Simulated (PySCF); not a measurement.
Isomers of C7H12OSi2, one GFN2-xTB conformer each. Single-point energies are computed at PBE0/pcSseg-1 (PySCF, gas phase, no added dispersion term), electronic only.

Question: Rank them by PBE0/pcSseg-1 energy, lowest first (kcal/mol).
A. `[SiH3:1][CH2:2][c:3]1[cH:4][cH:5][cH:6][c:7]([O:8][SiH3:9])[cH:10]1` with Si1–C2–C3–C4 -88°, C6–C7–O8–Si9 -4°
B. `[CH3:1][O:2][SiH2:3][SiH2:4][c:5]1[cH:6][cH:7][cH:8][cH:9][cH:10]1` with C1–O2–Si3–Si4 180°, O2–Si3–Si4–C5 180°, Si3–Si4–C5–C6 -89°
C. `[CH:1]#[C:2][Si@H:3]1[CH:4]=[C:5]([CH:6]([CH3:7])[CH3:8])[SiH2:9][O:10]1` with C4–C5–C6–C7 125°

Answer: A (0.0), B (1.5), C (6.6).

As drawn, the lowest has an aromatic ring, which the highest lacks; the highest has a C≡C bond and a C=C bond outside aromatic rings, which the lowest lacks. Neighbours under 2.5 kcal/mol apart ([SiH3]Cc1cccc(O[SiH3])c1 and CO[SiH2][SiH2]c1ccccc1) can change places with a better method, another conformer or zero-point energy. GFN2-xTB itself gives, in the same order: 0.0, 27.0, 41.2. Both levels put the same isomer lowest; measured from each level's own lowest isomer, the values differ by up to 34.6 kcal/mol (C#C[Si@H]1C=C(C(C)C)[SiH2]O1: 41.2 against 6.6).

Which frontier levels, dipoles and rotational constants go with these structures?

| SMILES | HOMO (eV, PBE0/pcSseg-1) | LUMO (eV) | dipole (D) | A, B, C (MHz) |
| --- | --- | --- | --- | --- |
| [SiH3]Cc1cccc(O[SiH3])c1 | -6.61 | -0.24 | 0.62 | 2135, 450.1, 396.9 |
| CO[SiH2][SiH2]c1ccccc1 | -7.19 | -0.55 | 1.13 | 2933, 388.2, 383.7 |
| C#C[Si@H]1C=C(C(C)C)[SiH2]O1 | -7.80 | -0.64 | 2.11 | 1596, 609.7, 525.2 |

As an exercise, what shares would exp(−E/RT) give at 500 K from these electronic energies alone (no entropy, no degeneracies)?

RT = 0.994 kcal/mol: [SiH3]Cc1cccc(O[SiH3])c1 82.3 %, CO[SiH2][SiH2]c1ccccc1 17.6 %, C#C[Si@H]1C=C(C(C)C)[SiH2]O1 0.1 %.

Cost: 3 timed runs behind this (PBE0/pcSseg-1 NMR shielding; inputs of 22 atoms) needed 58 s to 1.7 min of wall time each, on one thread of Arm Neoverse N1 or Arm Neoverse V1. The hosts were shared with other jobs, which can slow a run.
